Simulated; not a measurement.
Input (wB97X/def2-TZVPD):

Input:
```yaml
crystal:
  periodic: [false, false, false]
  atoms:
    - {symbol: Cd, position_ang: [0.34110285, 0.02362310, 0.39285555]}
    - {symbol: Cl, position_ang: [1.14225306, 0.37527594, -1.98908894]}
    - {symbol: Cl, position_ang: [-2.10536699, -0.44197646, 0.87984973]}
basis:
  gaussian:
    orbitals: def2-TZVPD
hamiltonian:
  xc: {name: wB97X}
total_charge: -1
magnetization: {spin_polarized: true, initial_magnetization: 1}
```

End of the output:

```
integrals: 0.08 GiB planned
963 factors; their error is unknown
integrals: 0.12 GiB planned
189 factors; integrals over basis functions are off by at most 7.1e-5 eV
mean field: 0.94 GiB planned
mean field evaluation 1: about -29615.1852 eV, gradient 1.0e1 eV
mean field evaluation 2: about -29615.6111 eV, gradient 8.4e0 eV
mean field evaluation 4: about -29615.8702 eV, gradient 6.4e-1 eV
mean field evaluation 8: about -29615.8970 eV, gradient 5.0e-2 eV
mean field evaluation 16: about -29615.9767 eV, gradient 3.2e-4 eV
mean field -29615.97673346 eV, -1088.3670705247 hartree, gradient 3.2e-5 eV, S^2 0.753648; 0 other end points of the search recorded, 0 dependent functions left out
reference -29615.97669976 eV, -1088.3670692861 hartree; 28, 27 occupied and 104, 105 virtual orbitals, 963 factors
Total energy: -29615.97669976 eV, -1088.3670692861 hartree
```
